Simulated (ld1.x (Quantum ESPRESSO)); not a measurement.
# Pseudopotential generation for Kr: PAW, Wu–Cohen, scalar-relativistic.

```json
{
 "Element": "Kr",
 "Generator": "ld1.x (Quantum ESPRESSO) 7.5",
 "Type": "PAW",
 "Functional": "Wu–Cohen",
 "Relativity": "scalar-relativistic",
 "Frozen core": "[Ne]",
 "Valence charge": "26",
 "Reference configuration": "3s2 3p6 3d10 4s2 4p4.5 (charge +1.5)",
 "Partial waves": "3s (bound): rcut 0.75, rcutus 0.85 bohr; 4s (bound): rcut 0.75, rcutus 0.85 bohr; 3p (bound): rcut 1.00, rcutus 1.05 bohr; 4p (bound): rcut 1.00, rcutus 1.05 bohr; 3d (bound): rcut 0.55, rcutus 0.65 bohr; 3d channel at -5.4 Ry: rcut 0.55, rcutus 0.65 bohr; 4f channel at 0.3 Ry: rcut 0.65, rcutus 0.85 bohr",
 "Local potential": "all-electron potential smoothed inside 0.60 bohr (lloc = -1)",
 "Core correction": "Bessel-smoothed model core inside 0.55 bohr",
 "Augmentation charge": "BESSEL, radius 0.55 bohr"
}
```

All-electron outer shells of the reference configuration (Wu–Cohen, scalar-relativistic, ld1.x):

```json
{"shell": "2p", "level (eV)": "-1667.28", "outermost node (bohr)": "–", "outermost maximum (bohr)": "0.12"}
{"shell": "3s", "level (eV)": "-282.17", "outermost node (bohr)": "0.22", "outermost maximum (bohr)": "0.47"}
{"shell": "3p", "level (eV)": "-213.58", "outermost node (bohr)": "0.20", "outermost maximum (bohr)": "0.46"}
{"shell": "3d", "level (eV)": "-99.90", "outermost node (bohr)": "–", "outermost maximum (bohr)": "0.41"}
{"shell": "4s", "level (eV)": "-39.94", "outermost node (bohr)": "0.64", "outermost maximum (bohr)": "1.32"}
{"shell": "4p", "level (eV)": "-25.16", "outermost node (bohr)": "0.67", "outermost maximum (bohr)": "1.50"}
```

(1) Is a potential produced?

## Answers

(1) No. ld1.x (Quantum ESPRESSO) 7.5 stopped with "compute_chi: chi too large beyond r_c": the function χ = (ε − T − V_loc)φ does not vanish beyond the cutoff radius.

Timing: the run behind this lasted 0.14 s of wall time on one thread (processor not recorded).
